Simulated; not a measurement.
`[Br][GeH2][Br]` + `F[SiH2]C=S` → `[F][GeH2][Br]` + `S=C[SiH2]Br`  (redistribution)

Calculated with an electronic-structure code (gas phase, PBE0-D4/def2-TZVP geometries, no zero-point term in ΔE). CBS: MP2 limit from def2 TZ/QZ plus the TZ coupled-cluster correction, frozen cores. Functionals use def2-TZVPP. For Br, Ge outer-core shells are correlated without core-valence functions, which leaves a few kJ/mol of doubt a bond. Scalar relativity is left out up to krypton. One conformer a species, not always the lowest.

(1) Is it downhill or uphill in electronic energy at CCSD(T)/CBS, and by how much? (Best estimate.)

(2) What do these levels give: PBE-D4, ωB97M-V, RPA@PBE/def2-TZVPP, HF/def2-SVP, MP2/def2-TZVPP, MP2/CBS(def2)? (Best estimate.)

Largest T1 diagnostic among the species: 0.015.

Results:

(1) Computed: Uphill: ΔE = +14.2 kcal/mol.

(2) The program gave: PBE-D4 12.6, ωB97M-V 14.0, RPA@PBE/def2-TZVPP 14.2, HF/def2-SVP 12.7, MP2/def2-TZVPP 14.2, MP2/CBS(def2) 14.2 kcal/mol.

Leaving LDA and LC-ωPBE aside and taking each functional with its dispersion term where it has one, the values, not all of them listed here, spread over 3.3 kcal/mol, from revPBE-D4 to BHLYP-D4. LDA lies +0.7 kcal/mol from PBE without D4. From BLYP to BHLYP (50 % exact exchange), in def2-TZVPP and without D4, ΔE moves by +1.5 kcal/mol.

Wall-clock times of runs on species here (5 to 7 atoms): revPBE-D4/def2-TZVPP single point (4 runs), 1.1 to 3.4 s each; BHLYP-D4/def2-TZVPP single point (4 runs), 1.8 to 5.5 s each; wB97M-V/def2-TZVPP single point (4 runs), 6.5 to 20 s each; PBE0-D4/def2-TZVP vibrational analysis (4 runs), 32 s to 3 min each. They ran on 2 to 4 threads of Arm Neoverse V1 (where recorded). Some hosts were shared, and the program was a development build.
